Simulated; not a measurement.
One change: `C[SiH]([SiH3])[SeH]` becomes `C[SiH]([SiH3])[SbH2]`.

PBE0-D4/def2-TZVP geometries, multiplicity 1. Each molecule was computed in one conformer, which needn't be the lowest.

Elements past krypton have def2 core potentials. Scalar relativity is left out up to krypton. Spin–orbit coupling is left out; it splits and shifts lone-pair levels of the heavy atoms by tenths of an eV.

```
                                          property  `C[SiH]([SiH3])[SeH]`
               LUMO energy (B3LYP/def2-TZVPP) / eV                  -0.58
               HOMO–LUMO gap (PBE/def2-TZVPP) / eV                   4.51
                HOMO energy (PBE0/def2-TZVPP) / eV                  -6.83
                 HOMO energy (PBE/def2-TZVPP) / eV                  -5.72
  size of the dipole moment (B3LYP/def2-TZVPP) / D                   1.11
size of the dipole moment (ωB97M-V/def2-TZVPP) / D                   1.14
```

**Question.** What does the change do to each property? (Estimate.)

**Answer.** The calculation gave: 
```tsv
property	`C[SiH]([SiH3])[SbH2]`	shift
LUMO energy (B3LYP/def2-TZVPP) / eV	-0.78	-0.20
HOMO–LUMO gap (PBE/def2-TZVPP) / eV	4.61	0.10
HOMO energy (PBE0/def2-TZVPP) / eV	-6.86	-0.03
HOMO energy (PBE/def2-TZVPP) / eV	-5.94	-0.22
size of the dipole moment (B3LYP/def2-TZVPP) / D	1.16	0.05
size of the dipole moment (ωB97M-V/def2-TZVPP) / D	1.13	-0.01
```

Dipoles are sizes alone; their direction can turn.

B3LYP here is the variant with VWN-RPA as its local correlation; programs differ in this.

Positive LUMOs are unbound, so they and the gaps depend on the basis.

Wall times of runs on species here (12 to 13 atoms): PBE0-D4/def2-TZVPP single point (2 runs), 4.9 to 8 s each; B97M-V/def2-TZVPP single point, 17 s; wB97M-V/def2-TZVPP single point (2 runs), 17 to 31 s each; PBE0-D4/def2-TZVP relaxation (2 runs), 38 to 65 s each; PBE0-D4/def2-TZVP vibrational analysis, 5.2 min. They ran on 4 threads of Arm Neoverse N1 or Arm Neoverse V1 (where recorded). Some hosts were shared with other jobs. The program was a development build.
